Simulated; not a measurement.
Al(NH2tBu)Et3 (C₁₀H₂₆AlN). Total charge 0; singlet. Geometry PBE-D4/def2-SVP.

```tsv
atom	x (Å)	y (Å)	z (Å)
Al1	0.5320	-0.2217	-0.6955
N2	-0.0291	1.0435	0.8873
C3	-1.3666	1.0662	1.5773
C4	-1.4586	2.3277	2.4519
C5	-2.4577	1.0783	0.4985
C6	-1.4706	-0.1939	2.4461
H7	0.7138	0.9360	1.5983
H8	0.1403	1.9742	0.4711
H9	-0.6534	2.3474	3.2161
H10	-2.4295	2.3656	2.9851
H11	-1.3780	3.2496	1.8379
H12	-2.3506	1.9536	-0.1744
H13	-2.4106	0.1626	-0.1229
H14	-3.4591	1.1295	0.9692
H15	-1.3840	-1.1115	1.8341
H16	-0.6733	-0.2145	3.2192
H17	-2.4465	-0.2131	2.9696
C18	-0.1819	-2.0619	-0.3362
C19	0.3538	-3.0793	-1.3631
H20	-1.2968	-2.0812	-0.3486
H21	0.1070	-2.3941	0.6886
H22	0.0014	-4.1197	-1.1829
H23	0.0498	-2.8177	-2.4002
H24	1.4655	-3.1162	-1.3624
C25	2.5140	-0.0496	-0.4088
C26	3.0377	-0.6082	0.9242
H27	2.8379	1.0114	-0.5331
H28	3.0173	-0.5847	-1.2480
H29	4.1400	-0.5184	1.0514
H30	2.5922	-0.0955	1.8114
H31	2.7883	-1.6853	1.0434
C32	-0.1803	0.7722	-2.2886
C33	0.5236	0.3997	-3.6068
H34	-0.0754	1.8724	-2.1223
H35	-1.2770	0.6060	-2.3961
H36	0.1474	0.9670	-4.4877
H37	1.6188	0.5813	-3.5540
H38	0.3978	-0.6780	-3.8491
```

Question: Estimate the orbital energies around the gap (eV) with HF/STO-3G, PBE-D4/def2-SVP, PBE-D4/def2-TZVP, r2SCAN-D4/def2-TZVP, PBE0-D4/def2-SVP.

Answer: 
| orbital | HF/STO-3G | PBE-D4/def2-SVP | PBE-D4/def2-TZVP | r2SCAN-D4/def2-TZVP | PBE0-D4/def2-SVP |
| --- | --- | --- | --- | --- | --- |
| HOMO−5 | -11.17 | -7.47 | -7.58 | -7.89 | -8.91 |
| HOMO−4 | -10.98 | -7.32 | -7.44 | -7.75 | -8.76 |
| HOMO−3 | -10.92 | -7.20 | -7.33 | -7.64 | -8.64 |
| HOMO−2 | -9.57 | -6.34 | -6.45 | -6.69 | -7.73 |
| HOMO−1 | -7.22 | -4.88 | -5.00 | -5.23 | -6.15 |
| HOMO | -7.16 | -4.87 | -4.98 | -5.21 | -6.14 |
| LUMO | 12.04 | -0.35 | -0.77 | -0.25 | 0.51 |
| LUMO+1 | 13.67 | 0.76 | 0.30 | 0.84 | 1.63 |
| LUMO+2 | 14.14 | 0.84 | 0.38 | 0.95 | 1.71 |
| LUMO+3 | 14.56 | 1.02 | 0.51 | 1.08 | 1.92 |
| LUMO+4 | 14.68 | 1.30 | 0.89 | 1.58 | 2.24 |
| LUMO+5 | 16.14 | 1.64 | 1.10 | 1.70 | 2.53 |

Cost: 5 timed runs behind this (inputs of 38 atoms) needed 0.8 to 13 s of wall time each (median 8 s), on 4 threads of Intel Xeon 6975P-C. For example: PBE-D4/def2-SVP single point, 4.5 s; PBE0-D4/def2-SVP single point, 8 s; PBE-D4/def2-TZVP single point, 10 s; r2SCAN-D4/def2-TZVP single point, 13 s. Launch command: `dft run in.yaml --threads 4 --pin off --events-out ev --progress --plain --max-ram 6963MiB`. Each time covers all that its run computed. The hosts were shared, and the program was a development build.
